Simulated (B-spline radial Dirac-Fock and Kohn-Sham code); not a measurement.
# Form factor and incoherent scattering function of Zr⁺

System: zirconium as Zr⁺, configuration [Kr] 4d2 5s1, inside a Watson sphere of charge -1 and radius 2.2 Å (a model of the Madelung potential; inside it an electron's potential energy is raised by 6.5 eV).

The run's input, task.json:

```json
{"items": [{
  "Z": 40,
  "q": 1,
  "cfg": [[1, 0, 2], [2, 0, 2], [2, 1, 6], [3, 0, 2], [3, 1, 6], [3, 2, 10], [4, 0, 2], [4, 1, 6], [4, 2, 2], [5, 0, 1]],
  "A": 90,
  "rrms": 4.2694,
  "watson": [-1, 2.2],
  "do": ["scatter"],
  "s": [0.0, 0.07, 0.09, 0.11, 0.13, 0.16, 0.19, 0.23, 0.29, 0.35, 0.43, 0.52, 0.63, 0.77, 0.94, 1.15, 1.41, 1.72, 2.1, 2.56, 3.12, 3.81, 4.65],
  "pz": [0, 0.1, 0.14, 0.18, 0.25, 0.34, 0.45, 0.61, 0.83, 1.1, 1.5, 2.1, 2.8, 3.8, 5.1, 6.9, 9.3, 13.0, 17.0, 23.0, 31.0],
  "hv_scatter": [2000, 5000, 8047.8, 10000, 17479.3, 20000, 50000, 500000]
}]}
```

Launch: `python xray_run.py task.json out`

Calculated with a radial atomic solver, using Dirac-Fock densities. f₀ is the Fourier transform of the spherical electron density, S the Waller-Hartree incoherent function, and s = sin θ/λ.

```
s (Å⁻¹)      f₀       S
      0  39.000   0.000
   0.07  37.449   1.910
   0.09  36.617   2.721
   0.11  35.713   3.513
   0.13  34.772   4.284
   0.16  33.339   5.418
   0.19  31.914   6.523
   0.23  30.069   7.934
   0.29  27.498   9.905
   0.35  25.234  11.731
   0.43  22.711  13.936
   0.52  20.421  16.047
   0.63  18.104  18.150
   0.77  15.526  20.376
   0.94  12.760  22.724
   1.15  10.021  25.204
   1.41   7.774  27.688
   1.72   6.313  29.924
    2.1   5.350  31.883
   2.56   4.483  33.562
   3.12   3.508  34.988
   3.81   2.541  36.126
   4.65   1.810  36.943
```

f₀ starts at the number of electrons, 39, and has fallen to half at s ≈ 0.56 Å⁻¹. The sum of ⟨r²⟩ over the electrons is 49.04 bohr².
